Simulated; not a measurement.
Relaxation of [silanone]+ (intended: bonds Si1–O2, Si1–H3, Si1–H4; every atom displaced at random, sigma 0.10 A). Method: Hartree-Fock/def2-TZVP, unrestricted.

Input:
```yaml
crystal:
  periodic: [false, false, false]
  atoms:
    - { symbol: Si, position_ang: [-0.1205, -0.022, -0.073] }
    - { symbol: O, position_ang: [-0.245, 1.5588, 0.0604] }
    - { symbol: H, position_ang: [-1.0629, -1.0415, -0.0928] }
    - { symbol: H, position_ang: [1.4283, -0.4953, 0.1055] }
basis:
  gaussian: { orbitals: def2-TZVP }
hamiltonian:
  xc: hf
total_charge: 1
magnetization:
  spin_polarized: true
  initial_magnetization: 1
relax:
  f_tol: 0.004
  max_steps: 150
  escape_saddle: false
```

Output:

```
[...]
integrals: 0.01 GiB planned
578 factors; their error is unknown
mean field: 0.13 GiB planned
mean field evaluation 1: about -9904.1893 eV, gradient 5.9e1 eV
mean field evaluation 2: about -9872.6701 eV, gradient 9.8e1 eV
mean field evaluation 4: about -9920.8472 eV, gradient 6.9e0 eV
mean field evaluation 8: about -9922.4229 eV, gradient 1.1e0 eV
mean field evaluation 16: about -9922.6225 eV, gradient 2.6e-1 eV
mean field evaluation 32: about -9922.4066 eV, gradient 6.3e-1 eV
mean field evaluation 64: about -9922.6057 eV, gradient 8.4e-1 eV
mean field evaluation 96: about -9917.8186 eV, gradient 4.1e0 eV
mean field evaluation 128: about -9913.5960 eV, gradient 6.8e0 eV
mean field evaluation 160: about -9919.6088 eV, gradient 7.7e0 eV
mean field -9922.62282525 eV, -364.6496630326 hartree, gradient 8.7e-6 eV, S^2 0.762034; 4 other end points of the search recorded, 0 dependent functions left out
the calculation of the forces begins
reference -9922.62282525 eV, -364.6496630326 hartree; 12, 11 occupied and 68, 69 virtual orbitals, 578 factors
relax step   1: F+E_penalty+E_count = -9922.62282525 eV  Δ(F+E_penalty+E_count) = +0.000e0 eV  max|allowed force component| = 4.675e0 eV/Å  Δτ_max = 0.0000 Å  (277 SCF iters, accepted)
these checks for a lower state are left out or cut short: starts, cluster_reference, orbital_swaps, neighbouring_geometries, increment
integrals: 0.01 GiB planned
578 factors; their error is unknown
mean field: 0.13 GiB planned
mean field -9923.01787941 eV, -364.6641810051 hartree, gradient 2.7e-5 eV, S^2 0.761340; 0 other end points of the search recorded, 0 dependent functions left out
the calculation of the forces begins
reference -9923.01787941 eV, -364.6641810051 hartree; 12, 11 occupied and 68, 69 virtual orbitals, 578 factors
relax step   2: F+E_penalty+E_count = -9923.01787941 eV  Δ(F+E_penalty+E_count) = -3.951e-1 eV  max|allowed force component| = 9.998e-1 eV/Å  Δτ_max = 0.1946 Å  (70 SCF iters, accepted)
these checks for a lower state are left out or cut short: starts, cluster_reference, orbital_swaps, neighbouring_geometries, increment
integrals: 0.01 GiB planned
578 factors; their error is unknown
mean field: 0.13 GiB planned
mean field evaluation 192: about -9922.9383 eV, gradient 2.1e-1 eV
mean field -9923.11333982 eV, -364.6676891105 hartree, gradient 2.4e-5 eV, S^2 0.760472; 0 other end points of the search recorded, 0 dependent functions left out
the calculation of the forces begins
reference -9923.11333982 eV, -364.6676891105 hartree; 12, 11 occupied and 68, 69 virtual orbitals, 578 factors
relax step   3: F+E_penalty+E_count = -9923.11333982 eV  Δ(F+E_penalty+E_count) = -9.546e-2 eV  max|allowed force component| = 1.289e0 eV/Å  Δτ_max = 0.1104 Å  (70 SCF iters, accepted)
these checks for a lower state are left out or cut short: starts, cluster_reference, orbital_swaps, neighbouring_geometries, increment
integrals: 0.01 GiB planned
578 factors; their error is unknown
mean field: 0.13 GiB planned
mean field -9923.13040304 eV, -364.6683161724 hartree, gradient 3.2e-5 eV, S^2 0.760845; 0 other end points of the search recorded, 0 dependent functions left out
the calculation of the forces begins
reference -9923.13040304 eV, -364.6683161724 hartree; 12, 11 occupied and 68, 69 virtual orbitals, 578 factors
relax step   4: F+E_penalty+E_count = -9923.13040304 eV  Δ(F+E_penalty+E_count) = -1.706e-2 eV  max|allowed force component| = 3.625e-2 eV/Å  Δτ_max = 0.0209 Å  (55 SCF iters, accepted)
these checks for a lower state are left out or cut short: starts, cluster_reference, orbital_swaps, neighbouring_geometries, increment
integrals: 0.01 GiB planned
578 factors; their error is unknown
mean field: 0.13 GiB planned
mean field -9923.13050340 eV, -364.6683198604 hartree, gradient 3.0e-5 eV, S^2 0.760840; 0 other end points of the search recorded, 0 dependent functions left out
the calculation of the forces begins
reference -9923.13050340 eV, -364.6683198604 hartree; 12, 11 occupied and 68, 69 virtual orbitals, 578 factors
relax step   5: F+E_penalty+E_count = -9923.13050340 eV  Δ(F+E_penalty+E_count) = -1.004e-4 eV  max|allowed force component| = 1.196e-2 eV/Å  Δτ_max = 0.0023 Å  (64 SCF iters, accepted)
these checks for a lower state are left out or cut short: starts, cluster_reference, orbital_swaps, neighbouring_geometries, increment
integrals: 0.01 GiB planned
578 factors; their error is unknown
mean field: 0.13 GiB planned
mean field -9923.13050922 eV, -364.6683200745 hartree, gradient 2.9e-5 eV, S^2 0.760839; 0 other end points of the search recorded, 0 dependent functions left out
the calculation of the forces begins
reference -9923.13050922 eV, -364.6683200745 hartree; 12, 11 occupied and 68, 69 virtual orbitals, 578 factors
relax step   6: F+E_penalty+E_count = -9923.13050922 eV  Δ(F+E_penalty+E_count) = -5.826e-6 eV  max|allowed force component| = 4.910e-4 eV/Å  Δτ_max = 0.0005 Å  (54 SCF iters, accepted)
integrals: 0.01 GiB planned
578 factors; their error is unknown
mean field: 0.13 GiB planned
mean field evaluation 224: about -9922.9574 eV, gradient 2.5e-1 eV
mean field evaluation 256: about -9922.8804 eV, gradient 6.7e-1 eV
mean field evaluation 288: about -9922.5019 eV, gradient 2.7e-1 eV
mean field evaluation 320: about -9917.1931 eV, gradient 5.3e0 eV
mean field evaluation 352: about -9914.1382 eV, gradient 2.3e1 eV
mean field -9923.13050922 eV, -364.6683200745 hartree, gradient 2.8e-5 eV, S^2 0.760839; 4 other end points of the search recorded, 0 dependent functions left out
the calculation of the forces begins
reference -9923.13050922 eV, -364.6683200745 hartree; 12, 11 occupied and 68, 69 virtual orbitals, 578 factors
Total energy: -9923.13050922 eV, -364.6683200745 hartree
Atom 0 at     0.016668    -0.082940    -0.001775 Å, force     0.000491     0.000030     0.000126 eV/Å
Atom 1 at    -0.298596     1.482972     0.032055 Å, force    -0.000012     0.000042    -0.000024 eV/Å
Atom 2 at    -1.138004    -0.955124    -0.124889 Å, force    -0.000175    -0.000141    -0.000049 eV/Å
Atom 3 at     1.419832    -0.444908     0.094709 Å, force    -0.000304     0.000068    -0.000052 eV/Å
Dipole moment:     0.149618    -0.743150    -0.016061 e Å
```

Vibrations at the relaxed geometry, end of the output:

```
integrals: 0.01 GiB planned
578 factors; their error is unknown
mean field: 0.13 GiB planned
mean field evaluation 288: about -9923.1305 eV, gradient 9.8e-5 eV
mean field -9923.13050608 eV, -364.6683199591 hartree, gradient 1.3e-6 eV, S^2 0.760839; 0 other end points of the search recorded, 0 dependent functions left out
the calculation of the forces begins
reference -9923.13050608 eV, -364.6683199591 hartree; 12, 11 occupied and 68, 69 virtual orbitals, 578 factors
Total energy: -9923.13050922 eV, -364.6683200745 hartree
Atom 0 at     0.016668    -0.082940    -0.001775 Å, force     0.000492     0.000029     0.000126 eV/Å
Atom 1 at    -0.298596     1.482972     0.032055 Å, force    -0.000012     0.000043    -0.000024 eV/Å
Atom 2 at    -1.138004    -0.955124    -0.124889 Å, force    -0.000176    -0.000141    -0.000052 eV/Å
Atom 3 at     1.419832    -0.444908     0.094710 Å, force    -0.000304     0.000068    -0.000050 eV/Å
Dipole moment:     0.149618    -0.743151    -0.016061 e Å
Vibrations: 624.83 772.15 936.64 1080.15 2429.36 2489.13 cm⁻¹, zero-point energy 0.516535 eV
```

Outcome: the intended bonds are there; minimum. Another start of this set ends 119.1 kJ/mol lower at this level (bonds 1 H–O, 1 H–Si, 1 O–Si; Cs). <S²> = 0.76. Bonds are judged by distance (1.2 times the sum of covalent radii, 1.32 for bridging hydrogen, 1.5 where pieces are held stiffly; atoms across a flat four-ring of two O, N, S or halogen bridges, and doubly bridged s-block atoms, are not joined).
